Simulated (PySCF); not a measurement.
AlClF₂H₂S, neutral, multiplicity 1. Atoms are numbered in the order given.

```xyz
7

Al     0.5902     0.0813     0.1375
F      1.7601    -0.6747    -0.7654
F      0.6810    -0.0747     1.7946
Cl    -0.2664     1.8477    -0.6157
S     -1.3422    -1.4736    -0.1088
H     -1.3861    -1.6739     1.2293
H     -2.2511    -0.4720    -0.0721
```
Charge 0, spin multiplicity 1.

Coordinates come from a PBE0-D3(BJ)/def2-SVP optimisation. The structure was generated by enumeration; whether it is a known compound was not checked.

Calculation: PySCF with PBE/pcSseg-1.

GIAO shieldings, no solvent; atoms listed in one row are averaged. δ = σ(ref) − σ: ¹⁹F against CFCl3 (σ = 133.6 ppm); ³⁵Cl against HCl (σ = 936.5 ppm); ³³S against H2S (σ = 706.5 ppm); ¹H against TMS (σ = 31.49 ppm), references at their B3LYP-D3(BJ)/def2-TZVP geometries, non-relativistic (without spin–orbit terms, shifts of atoms bonded to Cl or Br come out too high).

```json
[
 {"nucleus": "¹⁹F", "atoms": "F3", "count": "1", "δ (ppm)": "-177.5"},
 {"nucleus": "¹⁹F", "atoms": "F2", "count": "1", "δ (ppm)": "-187.3"},
 {"nucleus": "³⁵Cl", "atoms": "Cl4", "count": "1", "δ (ppm)": "-8.4"},
 {"nucleus": "³³S", "atoms": "S5", "count": "1", "δ (ppm)": "69.4"},
 {"nucleus": "¹H", "atoms": "H6", "count": "1", "δ (ppm)": "3.29"},
 {"nucleus": "¹H", "atoms": "H7", "count": "1", "δ (ppm)": "3.02"}
]
```
